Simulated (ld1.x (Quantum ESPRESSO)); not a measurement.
Debugging a pseudopotential input (V (Z = 23), ld1.x (Quantum ESPRESSO) 7.5)

Command:

```bash
ld1.x < V.in > V.out
```

Input:

```
&input
   title='V', zed=23., rel=1, dft='PBESOL', iswitch=3,
   config='[Ar] 3d3 4s1 4p1',
   nld=3, rlderiv=3.00, eminld=-5.0, emaxld=5.0, deld=0.02
 /
 &inputp
   pseudotype=3, lpaw=.true., tm=.true., lloc=-1, rcloc=1.40,
   nlcc=.false.,
   which_augfun='BG', rmatch_augfun=1.20,
   file_pseudopw='V.UPF', file_wfcaegen='ae.wfc', file_wfcncgen='nc.wfc', file_beta='beta', file_chi='chi', file_wfcusgen='us.wfc'
 /
6
4S  1  0   1.00   0.00  2.05  2.75  0.0
4S  1  0   0.00   4.50  2.05  2.75  0.0
3P  2  1   6.00   0.00  1.40  1.45  0.0
4P  3  1   1.00   0.00  1.40  1.45  0.0
3D  3  2   3.00   0.00  1.70  1.85  0.0
3D  3  2   0.00   3.00  1.70  1.85  0.0
 &test
   configts(1)='3d3 4s1 4p1'
 /
```

This is an input that runs to its end, with one change: 3p left out of the test configuration. The unchanged file is no sound one. Note: ghost state, extra bound levels that the all-electron valence spectrum of the same l lacks: s at -95.4 eV. A true bound ghost makes a file unfit for plane-wave use.

Task: How does the run end?

Result: The program stops in the test that follows the generation: "run_pseudo: Errors in PS-KS equation". Messages: WARNING: using Bloechl style augmentation functions is not a good idea, as analytical overlap are not implemented in pwscf: use BESSEL or GAUSS instead..

```
       Zero norm: self consistency problem; state:  2 (l=  0, j=0.0)
       Zero norm: self consistency problem; state:  3 (l=  1, j=0.0)
       Zero norm: self consistency problem; state:  1 (l=  2, j=0.0)
       Zero norm: self consistency problem; state:  2 (l=  0, j=0.0)
       Zero norm: self consistency problem; state:  3 (l=  1, j=0.0)

 %%%%%%%%%%%%%%%%%%%%%%%%%%%%%%%%%%%%%%%%%%%%%%%%%%%%%%%%%%%%%%%%%%%%%%%%%%%%%%
     Error in routine run_pseudo (1):
     Errors in PS-KS equation
 %%%%%%%%%%%%%%%%%%%%%%%%%%%%%%%%%%%%%%%%%%%%%%%%%%%%%%%%%%%%%%%%%%%%%%%%%%%%%%

     stopping ...
```

Run times: of two timed runs behind this (1 unconverged or failed), the shorter lasted 0.88 s of wall time and the longer 4.6 s, on one thread (processor not recorded).
